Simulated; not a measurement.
The francium ion Fr32+, configuration [Ar] 3d10 4s2 4p4 4d10 4f9 5d2 (not the ground configuration).

All-electron calculation, Dirac Kohn-Sham, PBEsol, spin-unpolarised, spherical densities, finite nucleus; open shells are shared between the two j in proportion to 2j + 1; Fermi nuclear charge, rms radius 5.6951 fm. Program: a radial shooting solver on a logarithmic mesh with Libxc functionals.

Energy parts (eV):
part                       energy
total                  -645486.45
kinetic                 770448.62
electron-nucleus      -1586058.66
Hartree                 180451.41
exchange-correlation    -10327.82

Orbitals (lengths in bohr, moments of r in powers of bohr; r(90%) holds 90 % of the orbital's charge):
\begin{tabular}{lrrrr}
orbital & occ. & eigenvalue (eV) & <r> & r(90%) \\ \hline
1s1/2 & 2 & -102233.4 & 0.01481 & 0.0273 \\
2s1/2 & 2 & -19614.34 & 0.06148 & 0.0969 \\
2p1/2 & 2 & -18939.32 & 0.05009 & 0.0843 \\
2p3/2 & 4 & -16028.24 & 0.05964 & 0.0969 \\
3s1/2 & 2 & -5671.096 & 0.1594 & 0.235 \\
3p1/2 & 2 & -5362.497 & 0.1501 & 0.227 \\
3p3/2 & 4 & -4697.685 & 0.1672 & 0.250 \\
3d3/2 & 4 & -4195.216 & 0.1446 & 0.225 \\
3d5/2 & 6 & -4056.256 & 0.1497 & 0.231 \\
4s1/2 & 2 & -2140.202 & 0.3395 & 0.484 \\
4p1/2 & 1.33333 & -2002.430 & 0.3371 & 0.486 \\
4p3/2 & 2.66667 & -1818.405 & 0.3675 & 0.528 \\
4d3/2 & 4 & -1595.393 & 0.3608 & 0.530 \\
4d5/2 & 6 & -1559.228 & 0.3695 & 0.542 \\
4f5/2 & 3.85714 & -1274.015 & 0.3480 & 0.527 \\
4f7/2 & 5.14286 & -1264.117 & 0.3518 & 0.532 \\
5d3/2 & 0.8 & -852.2983 & 0.7047 & 0.995 \\
5d5/2 & 1.2 & -839.5484 & 0.7162 & 1.01 \\
\end{tabular}

The highest occupied level is 5d5/2 at -839.55 eV. Summed over all electrons, <r^2> = 5.312 bohr^2, which gives a Langevin (diamagnetic) susceptibility term of -4.21 x 10^-6 cm^3/mol. The density falls to 0.001 e/bohr^3 at r = 1.49 bohr. The electron density at the nucleus is 4.074e+06 e/bohr^3.

Timing: the run behind this needed 0.17 s on one thread of Arm Neoverse N1. The host was shared, so the time is rough.
